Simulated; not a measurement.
Question: Excited configurations of Th+: one electron is placed in a higher orbital outside [Rn] 5f1 6d1. The ground configuration is [Rn] 6d1 7s2. All-electron calculation, scalar-relativistic Kohn-Sham, PBEsol, spin-polarised, spherical densities, finite nucleus; open shells are filled with parallel spins first (spin-orbit coupling, left out, can overturn this in heavy ions); Fermi nuclear charge, rms radius 5.7848 fm. Program: a radial shooting solver on a logarithmic mesh with Libxc functionals. Excitation = E - E(ground); binding = E(ion) - E, where the ion is the core of charge +2; n* = 2/sqrt(2 binding) in atomic units, and the quantum defect is n - n*.

outer orbital  excitation (eV)  binding (eV)     n*  quantum defect  eigenvalue (eV)  <r> (bohr)
7s                      -0.348        12.007  2.129           4.871           -9.471       3.833
7p                       3.577         8.082  2.595           4.405           -6.241       4.977
7d                       6.978         4.681  3.410           3.590           -3.584       7.782

Estimate the row for 7f.

Answer: excitation (eV) 9.224; binding (eV) 2.435; n* 4.727; quantum defect 2.273; eigenvalue (eV) -1.846; <r> (bohr) 14.69. The Delta-SCF ionisation energy is 11.659 eV (NIST Atomic Spectra Database: 12.1 eV, measured). Self-interaction in the functional shifts the binding energies and quantum defects, so they are the method's values and not measured ones. Open shells are spherical and high-spin; term and fine-structure splittings are not resolved. Spin-orbit splitting is averaged out at the scalar-relativistic level. A negative excitation energy means that this level of theory puts the configuration below the NIST ground configuration.

Timing: 6 timed runs behind this took 0.33 to 0.4 s of wall time each (median 0.35 s), on one thread (processor not recorded).
